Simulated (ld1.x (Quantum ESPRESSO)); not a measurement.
# einsteinium (Es) TM: all-electron and pseudo phase curves

Es, norm-conserving Troullier–Martins (Kleinman–Bylander form), made with ld1.x (Quantum ESPRESSO) 7.5 (PBE, scalar-relativistic). Core [Xe] 4f14 5d10 5f10, reference 6s2 6p6 6d1 7s1 7p0 (charge +1). Waves: 6s (bound): rc 1.85 bohr; 6p (bound): rc 2.10 bohr; 6d (bound): rc 3.15 bohr. Local part: the d channel. Core correction: a·sin(br)/r model core inside 1.25 bohr.

Occupied shells without a wave of their own: 7s. They enter only through the test configuration that unscreens the potential, and ld1.x also counts them in the model core charge.

The phase is arctan(r·u′/u) with u = r·R(r), unwrapped; energies in Ry, scanned from -7 to 5 Ry. A pole is an energy at which the radial function vanishes at the test radius. The pseudo phase is shifted by a multiple of π to meet the all-electron one at the reference energy, and phase errors are pseudo minus all-electron; the curves can meet again beyond the range given. Levels narrower than the energy grid can be missing from the lists of poles.

```
channel  radius (bohr)  reference energy (Ry)  poles, all-electron       poles, pseudo  unbroken range about the reference energy with phases within 0.05 rad  phase error 1 Ry above the reference energy (rad)
      s           3.40                  -5.06          -5.05, 0.44  -5.05, -0.13, 3.19                                                             below -1.5                                             -0.000
      p           3.40                  -2.52          -2.47, 1.88         -2.47, 1.65                                                             below -0.4                                             -0.002
      d           3.40                  -0.56          -0.10, 4.07         -0.10, 3.84                                                              below 1.3                                             -0.003
```

The potential misses its own reference levels by up to 1.5 eV, so it is not fit for use. ld1.x takes every shell without a wave as core, so the model core holds the 7s electrons as well and exchange and correlation see them twice. This cancels in the reference configuration, but the file is broken for other ones, and its errors say nothing about a proper core correction.

Phases in the p channel:

```tsv
E (Ry)	all-electron	pseudo
-7.00	1.451	1.451
-6.74	1.448	1.448
-6.48	1.446	1.446
-6.22	1.442	1.442
-5.96	1.439	1.439
-5.70	1.435	1.435
-5.44	1.431	1.431
-5.18	1.427	1.427
-4.92	1.422	1.422
-4.66	1.417	1.417
-4.40	1.410	1.410
-4.14	1.403	1.403
-3.88	1.395	1.395
-3.62	1.384	1.384
-3.36	1.371	1.371
-3.10	1.350	1.350
-2.84	1.306	1.306
-2.58	0.545	0.543
-2.32	-1.714	-1.714
-2.06	-1.773	-1.774
-1.80	-1.809	-1.810
-1.54	-1.846	-1.847
-1.28	-1.891	-1.894
-1.02	-1.955	-1.960
-0.76	-2.055	-2.067
-0.50	-2.240	-2.271
-0.24	-2.648	-2.741
0.02	-3.449	-3.602
0.28	-4.081	-4.170
0.54	-4.361	-4.412
0.80	-4.498	-4.535
1.06	-4.580	-4.610
1.32	-4.635	-4.662
1.58	-4.675	-4.702
1.84	-4.708	-4.737
2.10	-4.736	-4.768
2.36	-4.763	-4.801
2.62	-4.789	-4.837
2.88	-4.817	-4.882
3.14	-4.848	-4.945
3.40	-4.888	-5.050
3.66	-4.942	-5.273
3.92	-5.024	-5.928
4.18	-5.172	-7.009
4.44	-5.509	-7.436
4.70	-6.350	-7.597
4.96	-7.136	-7.679
```

Cost: the run behind this needed 3.7 s of wall time on one thread (processor not recorded).
